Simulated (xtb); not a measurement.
CF₃O₂S, SMILES O=[S](C(F)(F)F)=O (connectivity only; charge and spin as stated), charge -1, multiplicity 1. All values are semi-empirical tight-binding results from xtb (GFN2-xTB unless named), good for trends rather than for accurate numbers. Geometry: GFN2-xTB. The multiplicity is an assumed one; no other spin state was optimised. The isomer is the one that the SMILES or the coordinates give; other isomers of the formula were not compared.

```
Property                                           Value
----------------------------------------  --------------
point group as xtb finds it                           Cs
orbital gap                                      4.49 eV
zero-point energy                          12.1 kcal/mol
G − E(el) at 298.15 K (modified RRHO)      -8.5 kcal/mol
static polarisability (D4 model)              51.5 bohr³
solvation energy, GFN2-xTB/ALPB(water)    -59.9 kcal/mol
solvation energy, GFN2-xTB/ALPB(acetone)  -51.4 kcal/mol
```
